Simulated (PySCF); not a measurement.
H2CdS (SMILES [SH][CdH]), singlet, at a GFN2-xTB geometry (such geometries of metal compounds can be far from the true shape) (core potentials on Cd).

PySCF was given this input:
```python
from pyscf import gto, scf, dft
from pyscf.prop import polarizability

mol = gto.Mole()
mol.atom = '''
    Cd   -0.32547579   -0.31409853   -0.39183111
    H    -1.23579633   -0.09642848   -1.75321210
    S     0.96559700    0.94567602    1.15910503
    H     1.40908237    0.04234157    2.01542479
'''
mol.basis = 'def2-svpd'
mol.ecp = {'Cd': 'def2-svpd'}
mol.verbose = 4
mol.build()

mf = dft.RKS(mol)
mf.xc = 'pbe0'
mf.kernel()
alpha = mf.Polarizability().polarizability()[2, 2]
print('alpha_zz =', alpha)
```

Q: What does this run give for the polarisability along z, HOMO-LUMO gap, number of basis functions, Mulliken (on the basis functions themselves) charges in atom order?

A: 
```yaml
polarisability_along_z: 61.9 bohr³
HOMO-LUMO gap: 5.02 eV
number_of_basis_functions: 77
Mulliken (on the basis functions themselves) charges in atom order: Cd1 0.60, H2 -0.07, S3 -0.72, H4 0.19
```
